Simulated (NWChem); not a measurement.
|  | SMILES | formula | geometry optimised at |
|---|---|---|---|
| A | C1[SiH2]OC=1 | C2H4OSi | PBE0/def2-SVP |
| B | N1[SiH2]C=NC=1 | C2H4N2Si | PBE0/def2-SVP |
| C | COC(F)(F)F | C2H3F3O | PBE-D3(BJ)/def2-SVP |
| D | C/N=C\[SiH2]Cl | C2H6ClNSi | PBE-D3(BJ)/def2-SVP |

### Question
Rank by solvation free energy in water, lowest first, as NWChem gives it at M05-2X/6-31G* with SMD on gas-phase geometries. Flexible species stand in one conformer each, which need not be the lowest.

### Answer
B (-4.0 kcal/mol), D (-3.1 kcal/mol), A (-1.0 kcal/mol), C (0.8 kcal/mol)
